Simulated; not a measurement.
Basis-set extrapolation for CH₄ClNSi (`Cl[SiH]1CN1`) (PBE0-D4/def2-TZVP geometry, frozen core, the Gaussian-basis code of the program). Multiplicity 1, RHF reference.

```json
{"": "HF", "def2-TZVPP": "-843.155229", "def2-QZVPP": "-843.181849"}
{"": "MP2 correlation", "def2-TZVPP": "-0.682930", "def2-QZVPP": "-0.737432"}
{"": "CCSD(T) correlation", "def2-TZVPP": "-0.752688", "def2-QZVPP": "not run"}
```

Energies in hartree. Use E(X) = E(∞) + A·exp(−7.88·√X) for Hartree–Fock and E(X) = E(∞) + B·X^(−2.97) for correlation, with X = 3 and 4, and add CCSD(T) minus MP2 of the smaller set to the MP2 limit.

Problem. What is the CCSD(T) energy at the basis-set limit?

Solution. HF limit: -843.181849 + (-0.026620) × 0.13774 = -843.18552. MP2 limit: -0.737432 + (-0.054502) × 0.74074 = -0.77780. Higher-order term: -0.752688 − (-0.682930) = -0.06976. Total: -844.03308 hartree, 328.6 kJ/mol below CCSD(T)/def2-TZVPP.

Wall-clock times of runs on this molecule (8 atoms): PBE0-D4/def2-TZVPP single point, 3.6 s; PBE0-D4/def2-TZVP vibrational analysis, 2.3 min. They ran on 2 threads of Intel Xeon Platinum 8259CL. The hosts were shared, and the program was a development build.
